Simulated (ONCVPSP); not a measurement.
Be: ONCV pseudisation with LDA (Perdew-Wang 92), scalar-relativistic reference atom.

The input file (ONCVPSP 4.0.1):

```
# ATOM AND REFERENCE CONFIGURATION
# atsym  z   nc   nv     iexc    psfile
  Be 4.00    1    1  -001012      upf
#
#   n    l    f
    1    0    2.00
    2    0    2.00
#
# PSEUDOPOTENTIAL AND OPTIMIZATION
# lmax
    2
#
#   l,   rc,      ep,       ncon, nbas, qcut
    0    1.75    0.00    4    8    4.40
    1    1.95    0.25    5    8    4.40
    2    1.80    0.19    5   10    4.70
#
# LOCAL POTENTIAL
# lloc, lpopt,  rc(5),   dvloc0
    4    4    1.25    0.00
#
# VANDERBILT-KLEINMAN-BYLANDER PROJECTORs
# l, nproj, debl
    0    3    4.00
    1    3    1.60
    2    2    0.50
#
# MODEL CORE CHARGE
# icmod, fcfact, rcfact
    3    2.75    1.30
#
# LOG DERIVATIVE ANALYSIS
# epsh1, epsh2, depsh
   -2.00    5.00    0.02
#
# OUTPUT GRID
# rlmax, drl
    6.00    0.01
#
# TEST CONFIGURATIONS
# ncnf
    4
# nvcnf
#   n    l    f
    1
    2    0    1.00
#
    1
    2    0    1.50
#
    2
    2    0    1.00
    2    1    1.00
#
    2
    2    0    0.00
    2    1    2.00
#
```

Command:

```bash
oncvpsp.x < Be.dat > Be.out
```

Resulting log (shortened: citation, most of the input echo, consistency checks and plot data are left out):

```
ONCVPSP  (Optimized Norm-Conservinng Vanderbilt PSeudopotential)
scalar-relativistic version 4.0.1

#   n    l    f        energy (Ha)
    1    0    2.00    -3.8567191E+00
    2    0    2.00    -2.0580353E-01

Reference configufation results
  iterations    22
  all-electron total energy (Ha)   -1.44493013D+01

Begin loop to  construct optimized pseudo wave functions
and semi-local pseudopoentials for all angular momenta

   Wellstate for l =  0  n =  5
     eigenvalue =   3.7942
     asymptotic potential =   4.2942
     half-point radius =  3.7807

   Wellstate for l =  0  n =  6
     eigenvalue =   7.7942
     asymptotic potential =   8.2942
     half-point radius =  3.2753

Calculating optimized projector #   1

 for l=   0

    Fraction of norm inside rc  0.237004
    Optimizing pswf for qcut=   4.40 a_B^-1,  ecut=   9.70 Ha
    Residual kinetic energy error=  3.89D-05 Ha

    Energy error per electron        Cutoff
         Ha          eV             Ha
         0.01000     0.27211        3.15
         0.00100     0.02721        6.30
         0.00010     0.00272        8.75
         0.00001     0.00027       17.78

Calculating optimized projector #   2

 for l=   0

    Fraction of norm inside rc  0.097226
    Optimizing pswf for qcut=   4.40 a_B^-1,  ecut=   9.70 Ha
    Residual kinetic energy error=  4.16D-03 Ha

    Energy error per electron        Cutoff
         Ha          eV             Ha
         0.01000     0.27211        8.87
         0.00100     0.02721       11.88
         0.00010     0.00272       39.34
         0.00001     0.00027       69.27

Calculating optimized projector #   3

 for l=   0

    Fraction of norm inside rc  0.102760
    Optimizing pswf for qcut=   4.40 a_B^-1,  ecut=   9.70 Ha
    Residual kinetic energy error=  1.94D-01 Ha

    Energy error per electron        Cutoff
         Ha          eV             Ha
         0.01000     0.27211       18.30
         0.00100     0.02721       37.55
         0.00010     0.00272       69.47
         0.00001     0.00027       99.00

WARNING wellstate: moderately localized bound state found for n= 2 l=  1
WARNING scattering state with energy  0.05000000
WARNING will be used for the first projector

   Wellstate for l =  1  n =  3
     eigenvalue =   0.0500
     asymptotic potential =   0.5500
     half-point radius = 24.0325

   Wellstate for l =  1  n =  4
     eigenvalue =   1.6500
     asymptotic potential =   2.1500
     half-point radius =  4.2575

   Wellstate for l =  1  n =  5
     eigenvalue =   3.2500
     asymptotic potential =   3.7500
     half-point radius =  4.0119

Calculating optimized projector #   1

 for l=   1

    Fraction of norm inside rc  0.059272
    Optimizing pswf for qcut=   4.40 a_B^-1,  ecut=   9.69 Ha
    Residual kinetic energy error=  1.57D-04 Ha

    Energy error per electron        Cutoff
         Ha          eV             Ha
         0.01000     0.27211        2.64
         0.00100     0.02721        6.52
         0.00010     0.00272       10.89
         0.00001     0.00027       40.91

Calculating optimized projector #   2

 for l=   1

    Fraction of norm inside rc  0.157592
    Optimizing pswf for qcut=   4.40 a_B^-1,  ecut=   9.69 Ha
    Residual kinetic energy error=  7.64D-03 Ha

    Energy error per electron        Cutoff
         Ha          eV             Ha
         0.01000     0.27211        9.16
         0.00100     0.02721       13.74
         0.00010     0.00272       43.34
         0.00001     0.00027       58.47

Calculating optimized projector #   3

 for l=   1

    Fraction of norm inside rc  0.158912
    Optimizing pswf for qcut=   4.40 a_B^-1,  ecut=   9.69 Ha
    Residual kinetic energy error=  2.56D-02 Ha

    Energy error per electron        Cutoff
         Ha          eV             Ha
         0.01000     0.27211       11.78
         0.00100     0.02721       16.11
         0.00010     0.00272       40.56
         0.00001     0.00027       79.88

   Wellstate for l =  2  n =  3
     eigenvalue =   0.1900
     asymptotic potential =   0.6900
     half-point radius =  8.4819

   Wellstate for l =  2  n =  4
     eigenvalue =   0.6900
     asymptotic potential =   1.1900
     half-point radius =  6.6337

Calculating optimized projector #   1

 for l=   2

    Fraction of norm inside rc  0.011294
    Optimizing pswf for qcut=   4.69 a_B^-1,  ecut=  11.02 Ha
    Residual kinetic energy error=  3.34D-06 Ha

    Energy error per electron        Cutoff
         Ha          eV             Ha
         0.01000     0.27211        0.96
         0.00100     0.02721        2.31
         0.00010     0.00272        5.06
         0.00001     0.00027        8.98

Calculating optimized projector #   2

 for l=   2

    Fraction of norm inside rc  0.057707
    Optimizing pswf for qcut=   4.69 a_B^-1,  ecut=  11.02 Ha
    Residual kinetic energy error=  2.93D-05 Ha

    Energy error per electron        Cutoff
         Ha          eV             Ha
         0.01000     0.27211        2.38
         0.00100     0.02721        5.03
         0.00010     0.00272        8.87
         0.00001     0.00027       13.15

Construct Vanderbilt / Kleinmman-Bylander projectors

B matrix Hermiticity error, ll=   0
   1   2    6.7130E-05
   1   3    1.6826E-05
   2   3    1.3120E-04

  Orthonormal projector coefficients  6.4651E+00  2.0451E+00  3.1932E-01

B matrix Hermiticity error, ll=   1
   1   2    1.1043E-05
   1   3   -4.8337E-06
   2   3    3.9050E-05

  Orthonormal projector coefficients -2.4719E+01 -1.5631E+00 -7.4903E-01

B matrix Hermiticity error, ll=   2
   1   2    7.1853E-07

  Orthonormal projector coefficients -1.5578E+01 -2.9316E-01

Model core correction analysis
  based on d2Exc/dn_idn_j

d2excae - all-electron derivatives

   -4.573385D-02

d2excps - pseudofunction derivatives with no core correction

   -4.845531D-02

rms 2nd derivative error    2.721459E-03

rmatch, rhocmatch    1.0271    0.2698

Teter function model core charge with specified parameters

d2excps - pseudofunction derivatives with core correction

   -4.708751D-02

rms 2nd derivative error    1.353657E-03

Pseudoatom total energy   -0.998241

Diagnostic tests using Vanderbilt-Kleinman-Bylander pseudopotentials
  1 or more projectors used as specified by nproj input data

   l    rcore       rmatch      e in        delta e   norm test  slope test

   0   1.7596904   1.8131184  -0.2058035  -0.0000004   1.0000139   1.0000052
   0   1.7596904   1.8131184   3.7941965   0.0000566   1.0001296   1.0001296
   0   1.7596904   1.8131184   7.7941965   0.0000443   1.0003419   1.0003419

   1   1.9597466   2.0192487   0.0500000  -0.0000039   1.0000240   1.0000240
   1   1.9597466   2.0192487   1.6500000   0.0000069   1.0000639   1.0000639
   1   1.9597466   2.0192487   3.2500000   0.0000074   1.0002130   1.0002130

   2   1.8023046   1.8570265   0.1900000   0.0000041   1.0000218   1.0000218
   2   1.8023046   1.8570265   0.6900000   0.0000082   1.0000314   1.0000314

 Testing for bound ghosts
   n   l    E NL Schr. Eq   E Basis Diag.   E Cutoff

   1   0       -0.205804       -0.184737    111.91

   2   1       -0.077175       -0.052807    102.56

 Testing for highly-localized positive-energy ghosts
       l    <radius>/rc     E Basis Diag.   E Cutoff

       1        0.862868        7.871709    102.56  WARNING - GHOST(+)

Test configuration 0

   n   l     f        eae           eps        diff
   1   0  2.0000   -3.85671908
   2   0  2.0000   -0.20580353   -0.20580397   -4.45D-07

    Total energies and differences
      AE_ref= -1.44493013D+01  AE_tst= -1.44493013D+01  dif=  0.00D+00
      PS_ref= -9.98241183D-01  PS_tst= -9.98241183D-01  dif= -4.44D-16
      PSP excitation error=  4.44D-16

Test configuration 1

   n   l     f        eae           eps        diff
   1   0  2.0000   -4.27849389
   2   0  1.0000   -0.50128149   -0.50005152    1.23D-03

    Total energies and differences
      AE_ref= -1.44493013D+01  AE_tst= -1.40997026D+01  dif=  3.50D-01
      PS_ref= -9.98241183D-01  PS_tst= -6.49054715D-01  dif=  3.49D-01
      PSP excitation error=  4.12D-04

Test configuration 2

   n   l     f        eae           eps        diff
   1   0  2.0000   -4.05262691
   2   0  1.5000   -0.34761241   -0.34729561    3.17D-04

    Total energies and differences
      AE_ref= -1.44493013D+01  AE_tst= -1.43115522D+01  dif=  1.38D-01
      PS_ref= -9.98241183D-01  PS_tst= -8.60553136D-01  dif=  1.38D-01
      PSP excitation error=  6.11D-05

Test configuration 3

   n   l     f        eae           eps        diff
   1   0  2.0000   -3.90463869
   2   0  1.0000   -0.22548965   -0.22531984    1.70D-04
   2   1  1.0000   -0.09554447   -0.09559470   -5.02D-05

    Total energies and differences
      AE_ref= -1.44493013D+01  AE_tst= -1.43200155D+01  dif=  1.29D-01
      PS_ref= -9.98241183D-01  PS_tst= -8.69061093D-01  dif=  1.29D-01
      PSP excitation error=  1.06D-04

Test configuration 4

   n   l     f        eae           eps        diff
   1   0  2.0000   -3.94494350
   2   1  2.0000   -0.10967263   -0.10969648   -2.39D-05

    Total energies and differences
      AE_ref= -1.44493013D+01  AE_tst= -1.41895236D+01  dif=  2.60D-01
      PS_ref= -9.98241183D-01  PS_tst= -7.38916875D-01  dif=  2.59D-01
      PSP excitation error=  4.53D-04
```

The run took about 3 s on one core of a shared server CPU.
